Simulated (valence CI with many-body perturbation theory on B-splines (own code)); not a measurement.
## Cm XXIV: calculated level list

Level of theory: configuration interaction combined with many-body perturbation theory (CI+MBPT): five valence electrons over a frozen Dirac-Fock core [Xe] 4f14, a basis of 7 s, 7 p, 8 d, 6 f, 4 g, 1 h functions for each j, with the one-electron correlation potential Σ1 (screened to all orders), the two-electron term Σ2, the three-electron term Σ3, Breit, model QED; selected single and double excitations, second order for the rest, scaled by the run's own slope (own B-spline code, finite nucleus).

No measured levels were compared; by estimate terms of the open shell hold to 2 to 4 % of their energy, and close levels can change places. Among the levels kept, up to 640 cm⁻¹ of a level comes from second order outside the variational space, and about a tenth of that is noise between levels of different J, which matters for small intervals. Excitations out of the core, of the other parity, are not computed and may begin above about 86.6 eV (a cautious bound); beyond it only levels of the ground parity were kept, without lifetimes.

Levels 1 to 45 of 71, with energies above the lowest level, (5d3/2^4 5d5/2) J=5/2. "Leading %" is the weight of the configuration and term that name the level; weights of strongly mixed levels are sums over their largest components and can fall short. In the jj column 3d3/2^4 stands for four electrons in 3d with j = 3/2. Lifetimes count E1, E2, E3, M1 and M2 decay at the calculated energies, and are blank where another channel may lead or the interval is too uncertain; long ones can be off by a factor of two.

| No. | Configuration | Term | J | E (eV) | Leading % | Lifetime | Second component | Leading jj |
| --- | --- | --- | --- | --- | --- | --- | --- | --- |
| 1 | 5d⁵ | ⁴P | 5/2 | 0.00 | 26 |  | 23 % 5d⁵ ²D | 5d3/2^4 5d5/2 (95 %) |
| 2 | 5d⁵ | ⁶S | 5/2 | 10.54 | 37 | 46.4 μs | 22 % 5d⁵ ²F | 5d3/2^3 5d5/2^2 (91 %) |
| 3 | 5d⁵ | ⁴G | 7/2 | 13.37 | 33 | 88.3 μs | 23 % 5d⁵ ²F | 5d3/2^3 5d5/2^2 (99 %) |
| 4 | 5d⁵ | ⁴D | 3/2 | 13.69 | 40 | 38.4 μs | 28 % 5d⁵ ⁴P | 5d3/2^3 5d5/2^2 (98 %) |
| 5 | 5d⁵ | ²H | 11/2 | 14.06 | 42 |  | 34 % 5d⁵ ⁴G | 5d3/2^3 5d5/2^2 (98 %) |
| 6 | 5d⁵ | ²G | 9/2 | 14.98 | 30 | 23.1 ms | 29 % 5d⁵ ⁴G | 5d3/2^3 5d5/2^2 (96 %) |
| 7 | 5d⁵ | ²D | 5/2 | 15.65 | 31 | 861 μs | 28 % 5d⁵ ⁴D | 5d3/2^3 5d5/2^2 (94 %) |
| 8 | 5d⁵ | ⁴P | 1/2 | 16.29 | 42 | 3.79 ms | 29 % 5d⁵ ²S | 5d3/2^3 5d5/2^2 (91 %) |
| 9 | 5d⁵ | ²F | 7/2 | 16.75 | 40 | 1.69 ms | 33 % 5d⁵ ²G | 5d3/2^3 5d5/2^2 (97 %) |
| 10 | 5d⁵ | ²D | 3/2 | 20.38 | 59 | 291 μs | 22 % 5d⁵ ⁴F | 5d3/2^3 5d5/2^2 (89 %) |
| 11 | 5d⁵ | ⁶S | 5/2 | 23.82 | 32 | 20.0 μs | 28 % 5d⁵ ²D | 5d3/2^2 5d5/2^3 (90 %) |
| 12 | 5d⁵ | ⁴D | 7/2 | 25.74 | 52 | 37.0 μs | 41 % 5d⁵ ⁴G | 5d3/2^2 5d5/2^3 (98 %) |
| 13 | 5d⁵ | ²I | 11/2 | 26.22 | 50 | 54.5 μs | 48 % 5d⁵ ⁴G | 5d3/2^2 5d5/2^3 (98 %) |
| 14 | 5d⁵ | ⁴G | 9/2 | 26.53 | 60 | 55.1 μs | 36 % 5d⁵ ²G | 5d3/2^2 5d5/2^3 (96 %) |
| 15 | 5d⁵ | ⁴D | 1/2 | 27.15 | 77 | 29.8 μs | 17 % 5d⁵ ²S | 5d3/2^2 5d5/2^3 (97 %) |
| 16 | 5d⁵ | ²I | 13/2 | 27.69 | 100 | 260 μs |  | 5d3/2^2 5d5/2^3 (100 %) |
| 17 | 5d⁵ | ⁴P | 3/2 | 27.78 | 53 | 19.8 μs | 34 % 5d⁵ ⁴F | 5d3/2^2 5d5/2^3 (97 %) |
| 18 | 5d⁵ | ²F | 5/2 | 27.98 | 42 | 36.7 μs | 31 % 5d⁵ ⁴D | 5d3/2^2 5d5/2^3 (97 %) |
| 19 | 5d⁵ | ²H | 9/2 | 29.53 | 52 | 29.0 μs | 48 % 5d⁵ ⁴F | 5d3/2^2 5d5/2^3 (99 %) |
| 20 | 5d⁵ | ²G | 7/2 | 29.89 | 61 | 101 μs | 35 % 5d⁵ ²F | 5d3/2^2 5d5/2^3 (99 %) |
| 21 | 5d⁵ | ⁴F | 5/2 | 30.15 | 64 | 28.8 μs | 25 % 5d⁵ ²D | 5d3/2^2 5d5/2^3 (98 %) |
| 22 | 5d⁵ | ²D | 3/2 | 30.39 | 85 | 70.0 μs | 12 % 5d⁵ ⁴D | 5d3/2^2 5d5/2^3 (89 %) |
| 23 | 5d⁵ | ⁴P | 1/2 | 31.62 | 43 | 36.6 μs | 38 % 5d⁵ ²P | 5d3/2^2 5d5/2^3 (85 %) |
| 24 | 5d⁵ | ²G | 7/2 | 31.87 | 46 | 52.4 μs | 34 % 5d⁵ ²F | 5d3/2^2 5d5/2^3 (96 %) |
| 25 | 5d⁵ | ²G | 9/2 | 33.75 | 78 | 92.8 μs | 12 % 5d⁵ ²H | 5d3/2^2 5d5/2^3 (97 %) |
| 26 | 5d⁵ | ²P | 3/2 | 36.84 | 74 | 84.3 μs | 24 % 5d⁵ ²D | 5d3/2^2 5d5/2^3 (97 %) |
| 27 | 5d⁵ | ²D | 5/2 | 37.63 | 73 | 39.5 μs | 12 % 5d⁵ ⁴D | 5d3/2^2 5d5/2^3 (86 %) |
| 28 | 5d⁵ | ⁴P | 5/2 | 39.48 | 32 | 12.6 μs | 30 % 5d⁵ ²F | 5d3/2 5d5/2^4 (90 %) |
| 29 | 5d⁵ | ²F | 7/2 | 41.45 | 29 | 17.8 μs | 28 % 5d⁵ ⁴F | 5d3/2 5d5/2^4 (99 %) |
| 30 | 5d⁵ | ²D | 3/2 | 42.05 | 31 | 14.3 μs | 30 % 5d⁵ ⁴D | 5d3/2 5d5/2^4 (97 %) |
| 31 | 5d⁵ | ²H | 11/2 | 42.19 | 56 | 21.9 μs | 26 % 5d⁵ ²I | 5d3/2 5d5/2^4 (99 %) |
| 32 | 5d⁵ | ²G | 9/2 | 43.54 | 54 | 25.2 μs | 18 % 5d⁵ ²H | 5d3/2 5d5/2^4 (96 %) |
| 33 | 5d⁵ | ²D | 5/2 | 44.52 | 62 | 22.1 μs | 22 % 5d⁵ ²F | 5d3/2 5d5/2^4 (92 %) |
| 34 | 5d⁵ | ²G | 7/2 | 45.18 | 53 | 24.9 μs | 34 % 5d⁵ ²F | 5d3/2 5d5/2^4 (97 %) |
| 35 | 5d⁵ | ²P | 1/2 | 46.74 | 51 | 24.0 μs | 35 % 5d⁵ ²S | 5d3/2 5d5/2^4 (90 %) |
| 36 | 5d⁵ | ²D | 3/2 | 50.49 | 75 | 17.6 μs | 16 % 5d⁵ ²P | 5d3/2 5d5/2^4 (94 %) |
| 37 | 5d⁵ | ²D | 5/2 | 56.99 | 40 | 9.94 μs | 23 % 5d⁵ ²F | 5d5/2^5 (95 %) |
| 38 | 5d⁴6s | ⁴P | 1/2 | 133.38 | 44 |  | 21 % 5d⁴6s ⁶D | 5d3/2^4 6s (97 %) |
| 39 | 5d⁴6s | ⁶D | 3/2 | 144.50 | 53 |  | 34 % 5d⁴6s ⁴P | 5d3/2^3 5d5/2 6s (97 %) |
| 40 | 5d⁴6s | ⁴D | 1/2 | 146.02 | 35 |  | 32 % 5d⁴6s ²P | 5d3/2^3 5d5/2 6s (96 %) |
| 41 | 5d⁴6s | ⁶D | 5/2 | 147.78 | 39 |  | 17 % 5d⁴6s ⁴D | 5d3/2^3 5d5/2 6s (90 %) |
| 42 | 5d⁴6s | ⁴F | 9/2 | 147.91 | 30 |  | 22 % 5d⁴6s ²G | 5d3/2^3 5d5/2 6s (97 %) |
| 43 | 5d⁴6s | ⁴F | 7/2 | 148.14 | 21 |  | 18 % 5d⁴6s ⁴H | 5d3/2^3 5d5/2 6s (96 %) |
| 44 | 5d⁴6s | ⁴D | 3/2 | 149.17 | 38 |  | 19 % 5d⁴6s ⁴F | 5d3/2^3 5d5/2 6s (94 %) |
| 45 | 5d⁴6s | ²F | 7/2 | 149.30 | 26 |  | 15 % 5d⁴6s ²G | 5d3/2^3 5d5/2 6s (94 %) |

The ionisation energy to 5d⁴ ³P0 of the next ion comes out as 612.16 eV (NIST: 611 ± 4 eV (theoretical)). All 71 levels together are meant to be complete up to 86.56 eV.

Time and hardware: the run behind this took 31 min (wall time) on one thread of Intel Xeon at 2.3 GHz. The host was shared with other jobs, which can slow a run.
